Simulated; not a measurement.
Consider the substitution at a C–C bond: `BC/C(C)=C\F` + HCl → `C/C(Cl)=C/F` + `BC`.

Isolated molecules relaxed with PBE0-D4/def2-TZVP; ΔE leaves out vibrations. CCSD(T)/CBS adds triple-zeta CCSD(T) − MP2 to the extrapolated MP2 energy (def2 sets, frozen cores). This one scheme is used for every species. Double bonds are as drawn, so ΔE can hold a change between cis and trans. Functionals use def2-TZVPP. One conformer a species, not always the lowest.

| level | ΔE (kJ/mol) |
| --- | --- |
| ωB97X-V | 25.7 |
| PBE0 | 27.3 |
| MP2/def2-QZVPP | 37.8 |
| CCSD/CBS(def2) | 26.9 |

Task: What does CCSD(T)/CBS give? (Best estimate.)

Result: the program gave: +31.3 kJ/mol. The listed levels differ from it by -5.6, -4.0, 6.5, -4.4 kJ/mol.

Largest T1 diagnostic among the species: 0.011.

In def2-TZVPP, CCSD(T) changes the Hartree–Fock value by +31.3 kJ/mol (the triples alone add +4.4 kJ/mol) and MP2 changes it by +36.7 kJ/mol. The D4 term adds +7.7 kJ/mol with B3LYP and +4.4 kJ/mol with PBE0; it sums over pairs of atoms, weighted by their polarisabilities, and B3LYP, whose exchange is more repulsive, gets the larger term.

B3LYP here is the variant with VWN-RPA as its local correlation; programs differ in this.

CCSD(T)/CBS has its own doubt, a few kJ/mol and more with outer-core shells, so smaller differences from it don't rank the levels.

Wall times of runs on species here (2 to 14 atoms): PBE0-D4/def2-TZVPP single point (4 runs), 0.2 to 3.5 s each on 2 to 4 threads; MP2/def2-QZVPP single point, 40 s on 4 threads. They ran on AMD EPYC 7R13 or Arm Neoverse V2 (where recorded). Some hosts were shared, and the program was a development build.
